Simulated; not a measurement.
F3+, configuration [He] 2s1 2p3 (not the ground configuration). Method: non-relativistic Kohn-Sham, BLYP, spin-unpolarised, spherical densities, point nucleus; computed with a radial shooting solver on a logarithmic mesh with Libxc functionals.

X-ray form factor f0, the Fourier transform of the density (f0(0) = 6):

sin(theta)/lambda (1/angstrom)  f0 (electrons)
0.05                                     5.934
0.1                                      5.745
0.15                                     5.451
0.2                                      5.083
0.25                                     4.672
0.3                                      4.248
0.4                                      3.452
0.5                                      2.808
0.6                                      2.335
0.8                                      1.782
1                                        1.504
1.25                                     1.287
1.5                                      1.107
2                                        0.793

Time and hardware: the calculation behind this took 0.04 s of wall time on one thread (processor not recorded).
